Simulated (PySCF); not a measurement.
CHO3, charge -1, singlet, at the geometry optimised at the base level (in this run its highest filled SCF level lies above zero, so its values depend strongly on the basis, on diffuse functions most of all). Base run: PBE/3-21G, frequencies in PySCF.

PySCF was given this input:
```python
from pyscf import gto, scf, dft
from pyscf.hessian import thermo

mol = gto.Mole()
mol.atom = '''
    O     1.173339   -0.625284    0.072450
    C    -0.186921    0.046105   -0.012590
    O    -0.093626    1.324497    0.019192
    O    -1.156227   -0.760563   -0.098368
    H     1.733642    0.214171    0.129345
'''
mol.basis = '3-21g'
mol.charge = -1
mol.spin = 0
mol.verbose = 3
mol.build()

mf = dft.RKS(mol)
mf.xc = 'pbe'
mf.kernel()
hess = mf.Hessian().kernel()
freq = thermo.harmonic_analysis(mf.mol, hess)
print('frequencies / cm-1', freq['freq_wavenumber'].round(1))
th = thermo.thermo(mf, freq['freq_au'], 298.15, 101325)
thermo.dump_thermo(mf.mol, th)
```

Variants of this job, named by their change:

| change | lowest frequency (cm⁻¹, imaginary negative) | highest frequency (cm⁻¹) | ZPE (kcal/mol) | G - E (kcal/mol) | S (cal/mol/K) | symmetry number |
|---|---|---|---|---|---|---|
| base | 465 | 3296 | 15.04 | -1.23 | 64.3 | 1 |
| temperature (K) = 100 | 465 | 3296 | 15.04 | 10.51 | 53.3 | 1 |
| grids.level = 5 | 465 | 3296 | 15.04 | -1.24 | 64.3 | 1 |
| isotope = D at atom 5 | 384 | 2396 | 13.13 | - | - | - |
| geometry = the start, not optimised at this level | -520 | 3841 | 15.62 | -0.59 | 63.8 | 1 |
| temperature (K) = 200 | 465 | 3296 | 15.04 | 4.85 | 59.5 | 1 |
| geometry = optimised, then displaced by 0.05 Å | 477 | 3263 | 15.75 | -0.45 | 64.0 | 1 |
| basis, same geometry = STO-3G | -401 | 3816 | 15.28 | -1.08 | 64.7 | 1 |
| grids.level = 1 | 465 | 3296 | 15.05 | -1.22 | 64.3 | 1 |

Harmonic values, unscaled, for an ideal gas; the base geometry was optimised at the base level, and rows that don't name a geometry use it.
